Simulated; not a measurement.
Vertical ionisation energy (eV) of eight compounds of closed-shell metals: PBE beside CAM-B3LYP, computed with an electronic-structure code for isolated molecules in the bases named; differences from unrounded values. The eight are the first of their class met in an unordered collection, after screening for sound electronic states; none was chosen by its value. Functionals give these values as differences of separate SCF runs (ΔSCF), EOM-CCSD as a root; each molecule has one DFT geometry for both levels.

| molecule | basis | CAM-B3LYP | PBE | difference |
|---|---|---|---|---|
| Al(F)(Br)(OMe) (CH3AlBrFO), SMILES C[O][Al]([F])[Br] | def2-SVPD | 11.11 | 10.30 | -0.81 |
| Al(F)2(OH)(AsH3) (AlAsF2H4O), SMILES [AsH3].[Al]([OH])([F])[F] (of its parts, which are bonded in the computed structure), neutral, multiplicity 1 | def2-SVPD | 11.58 | 10.67 | -0.91 |
| Al(Me)2(SiH3) (C₂H₉AlSi), SMILES [SiH3][Al]([CH3])[CH3] | def2-SVPD | 9.19 | … | … |
| AlFBr2, SMILES [F][Al]([Br])[Br] | def2-SVPD | 11.32 | … | … |
| Al(F)(Br)(vinyl) (C₂H₃AlBrF), SMILES [F][Al]([CH]=C)[Br] | def2-SVPD | 10.74 | 10.27 | -0.47 |
| Ga(F)(Cl)2(OH2) (Cl2FGaH2O), SMILES O.[Cl][Ga]([Cl])[F] (of its parts, which are bonded in the computed structure), neutral, multiplicity 1 | def2-SVPD | 11.63 | … | … |
| Ga(H)(Cl)2(OH2) (Cl2GaH3O), SMILES O.[Cl][GaH][Cl] (of its parts, which are bonded in the computed structure), neutral, multiplicity 1 | def2-SVPD | 11.16 | 10.39 | -0.77 |
| Be(NMe2)(SH) (C2H7BeNS), SMILES C[N](C)[Be][SH] | def2-SVPD | 8.58 | 8.33 | -0.25 |

Question: Fill in the missing entries. (An estimate is asked for; the answer gives what the named calculation found.)

Answer: 
- Ga(F)(Cl)2(OH2) (Cl2FGaH2O), SMILES O.[Cl][Ga]([Cl])[F] (of its parts, which are bonded in the computed structure), neutral, multiplicity 1, PBE: 10.84
- Ga(F)(Cl)2(OH2) (Cl2FGaH2O), SMILES O.[Cl][Ga]([Cl])[F] (of its parts, which are bonded in the computed structure), neutral, multiplicity 1, difference: -0.79
- AlFBr2, SMILES [F][Al]([Br])[Br], PBE: 10.63
- AlFBr2, SMILES [F][Al]([Br])[Br], difference: -0.69
- Al(Me)2(SiH3) (C₂H₉AlSi), SMILES [SiH3][Al]([CH3])[CH3], PBE: 8.81
- Al(Me)2(SiH3) (C₂H₉AlSi), SMILES [SiH3][Al]([CH3])[CH3], difference: -0.38

PBE lies below CAM-B3LYP in 8 and above it in 0 of the eight; the mean signed difference is -0.63 and the largest -0.91 eV.
